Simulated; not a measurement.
Task: The mean radii <r> (bohr) of the occupied orbitals of an atom or ion are listed with their occupations. Method: Dirac Kohn-Sham, PBE, spin-unpolarised, spherical densities, point nucleus; computed with a radial shooting solver on a logarithmic mesh with Libxc functionals.

| orbital | occ. | <r> |
|---|---|---|
| 1s1/2 | 2 | 0.01119 |
| 2s1/2 | 2 | 0.04609 |
| 2p1/2 | 2 | 0.03659 |
| 2p3/2 | 4 | 0.04864 |
| 3s1/2 | 2 | 0.1211 |
| 3p1/2 | 2 | 0.1129 |
| 3p3/2 | 4 | 0.1344 |
| 3d3/2 | 4 | 0.1151 |
| 3d5/2 | 6 | 0.1211 |
| 4s1/2 | 2 | 0.2607 |
| 4p1/2 | 2 | 0.2574 |
| 4p3/2 | 4 | 0.2977 |
| 4d3/2 | 4 | 0.2903 |
| 4d5/2 | 6 | 0.3016 |
| 4f5/2 | 6 | 0.2826 |
| 4f7/2 | 8 | 0.2879 |
| 5s1/2 | 2 | 0.5247 |
| 5p1/2 | 2 | 0.5386 |
| 5p3/2 | 4 | 0.6216 |
| 5d3/2 | 4 | 0.6710 |
| 5d5/2 | 6 | 0.6979 |
| 6s1/2 | 2 | 1.108 |
| 6p1/2 | 2 | 1.197 |
| 6p3/2 | 2 | 1.395 |
| 5f5/2 | 6 | 0.8797 |
| 5f7/2 | 7 | 0.9000 |

Name the element and its charge. Open shells, if any, fill j = l - 1/2 first.

Result: Z = 104, rutherfordium, charge +7: Rf7+ in [Hg] 5f13 6p4. The 1s radius gives Z: for a bare nucleus <r> = (2 gamma + 1)/(2Z) with gamma = sqrt(1 - (Z/c)^2), 0.01107 bohr for Z = 104, and screening makes it slightly larger (0.01119 here). The occupations add up to 97, and the charge is Z minus that.

Timing: the calculation behind this took 0.32 s of wall time on one thread (processor not recorded).
